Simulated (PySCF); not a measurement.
## Finite-field polarisability of O²⁺ (oxygen, charge +2)

[He] 2s2 2p2, high-spin 3P determinant. Calculation: PySCF 2.14, in aug-cc-pCVTZ-DK (7s6p4d2f, 59 functions); scalar relativity by spin-free X2C-1e. Frozen: 1s2. Energy changes in a uniform field (μhartree):

```tsv
axis	F (au)	HF	MP2	CCSD	CCSD(T)
x	0.01	-95.490	-87.587	-87.222	-87.220
x	0.02	-381.938	-350.387	-348.902	-348.894
y	0.011	-104.996	-99.953	-98.436	-98.399
y	0.022	-419.969	-399.818	-393.745	-393.597
```

By symmetry the remaining axis equals y.

Question: Derive α along x at CCSD(T) from the two fields.

Answer: With ΔE = −αF²/2 − γF⁴/24, α = −(16 ΔE(F) − ΔE(2F))/(6F²) = 1.744 bohr³.

Question: And the mean polarisability at each level?

Answer: The components xx, yy, zz at CCSD(T) are 1.744, 1.626, 1.626, the third axis being equal by symmetry to one of the two computed. Means: HF 1.794, MP2 1.685, CCSD 1.666, CCSD(T) 1.666 bohr³.
